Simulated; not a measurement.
Born–Oppenheimer molecular dynamics of C3H8BNSi (14 atoms, charge 0, multiplicity 1). It starts from a relaxed structure.

Computed with RKS B3LYP/STO-3G.

* ensemble: NVT, Nosé–Hoover chain
* time step: 1 fs
* steps asked: 231
* set temperature: 200 K
* thermostat: time constant 300 fs, chain length 5
* temperature schedule: 57 steps to 200 K, then 173 steps to 50 K
* seed: 89924

First frame:

```xyz
14
Properties=species:S:1:pos:R:3
B 0.013 -2.362 0.123
C 0.946 -1.228 0.617
Si 1.095 0.084 -0.747
N -0.533 0.788 -1.107
C -1.077 1.628 -0.348
C -1.768 2.515 0.354
H -1.140 -2.332 0.340
H 0.443 -3.243 -0.525
H 0.578 -0.718 1.519
H 1.976 -1.572 0.798
H 1.563 -0.499 -1.982
H 2.008 1.127 -0.323
H -1.656 3.587 0.175
H -2.462 2.194 1.136
```

How far do the bonds stretch over the last three quarters of this one trajectory? (Pairs bonded in most of those frames.)


```csv
bond,mean (Å),spread (Å),shortest,longest
B1–C2,1.550,0.011,1.53,1.57
B1–H7,1.177,0.024,1.13,1.23
B1–H8,1.177,0.029,1.13,1.23
C2–Si3,1.902,0.014,1.87,1.93
C2–H9,1.102,0.028,1.05,1.15
C2–H10,1.100,0.017,1.06,1.14
Si3–N4,1.811,0.019,1.78,1.84
Si3–H11,1.446,0.027,1.40,1.50
Si3–H12,1.454,0.052,1.37,1.53
N4–C5,1.255,0.006,1.24,1.27
C5–C6,1.326,0.006,1.31,1.34
C6–H13,1.094,0.012,1.07,1.11
C6–H14,1.094,0.012,1.07,1.11
```

Mean temperature of the second half: 110 K. The conserved energy stayed within 0.94 meV per atom of its start (net change 0.56 meV per atom), so the integration is sound. The schedule's set-point averaged 99 K over the second half and the system 110 K. A run of 0.23 ps of so small a system gives no equilibrium averages. Limits of this set-up: minimal basis.

The run took 8.4 min on 1 thread of Arm Neoverse V2 (shared host), peak memory 0.094 GiB.
